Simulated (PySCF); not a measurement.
PySCF was given this input:
```python
from pyscf import gto, scf, dft

mol = gto.M(
    atom='''
C     2.33157418    0.22844444   -0.06114154
N     1.32759659    0.24569989   -1.09214993
C     0.10510534    0.10466868   -0.84785158
C    -0.60611874   -0.10523714    0.46407424
C    -1.33984555   -1.44688915    0.42393819
C    -1.59140576    1.04297636    0.68852528
H     2.36182565   -0.73374031    0.45664700
H     3.29439873    0.39684831   -0.54302109
H     2.16812636    1.01261526    0.68284214
H    -0.54925438    0.13680779   -1.71543435
H     0.11718068   -0.11984479    1.28479203
H    -1.86458621   -1.61844468    1.36158468
H    -2.06696132   -1.45712840   -0.38556214
H    -0.63817828   -2.26337499    0.26563661
H    -1.06856595    1.99679572    0.71884152
H    -2.12021451    0.90816737    1.62989377
H    -2.32280360    1.07762016   -0.11643840
''',
    basis='def2-sv(p)',
    verbose=4,
    max_memory=1800,
)

mf = dft.RKS(mol)
mf.xc = 'pbe'
mf = mf.density_fit(auxbasis='def2-universal-jkfit')
mf.kernel()
```

### Question
What does this run give for the Mulliken (on the basis functions themselves) charges in atom order, dipole moment, total energy, number of basis functions, HOMO-LUMO gap?

### Answer

The Mulliken (on the basis functions themselves) charges in atom order is C1 -0.20, N2 -0.13, C3 -0.10, C4 -0.16, C5 -0.25, C6 -0.25, H7 0.11, H8 0.11, H9 0.11, H10 0.07, H11 0.08, H12 0.11, H13 0.10, H14 0.11, H15 0.11, H16 0.11, H17 0.10 and the dipole moment is 1.96 D. The total energy comes out as -251.3208 Eh and the number of basis functions comes out as 106. The HOMO-LUMO gap comes out as 4.10 eV.
